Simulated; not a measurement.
Reactions of `BOCBS`.

Calculated with an electronic-structure code (gas phase, PBE0-D4/def2-TZVP geometries, no zero-point term in ΔE). CBS: MP2 limit from def2 TZ/QZ plus the TZ coupled-cluster correction, frozen cores. This one scheme is used for every species. Functionals use def2-TZVPP. One conformer a species, not always the lowest.

```
                                       reaction  PBE-D4 (kcal/mol)  CCSD(T)/CBS(def2) (kcal/mol)
            `BOCBS` + SiH₄ → `[SiH3]CBS` + `BO`              -23.6                         -24.8
                    `BOCBS` + H₂ → `BOC` + `BS`               -2.6                          -4.1
              `BOCBS` + CH₃NH₂ → `CNBS` + `BOC`              -28.1                         -28.5
                  `BOCBS` + PH₃ → `PBS` + `BOC`               -5.2                          -4.3
`BOCBS` + `C[SiH2]BCl` → `SBBCl` + `BOC[SiH2]C`                2.8                           2.4
                  `BOCBS` + H–F → `FBS` + `BOC`              -28.6                         -28.7
      `BOCBS` + `C=C(F)F` → `C=C(F)BS` + `BOCF`               -4.1                          -6.1
```

Largest T1 diagnostic: 0.016, for `PBS`.

Wall-clock times of runs on species here (2 to 14 atoms): PBE-D4/def2-TZVPP single point (19 runs), 0.1 to 6 s each; PBE0-D4/def2-TZVP vibrational analysis (18 runs), 0.15 s to 3.7 min each. They ran on 2 to 4 threads of various AMD EPYC, Arm Neoverse and Intel Xeon processors (where recorded). Some hosts were shared, and the program was a development build.
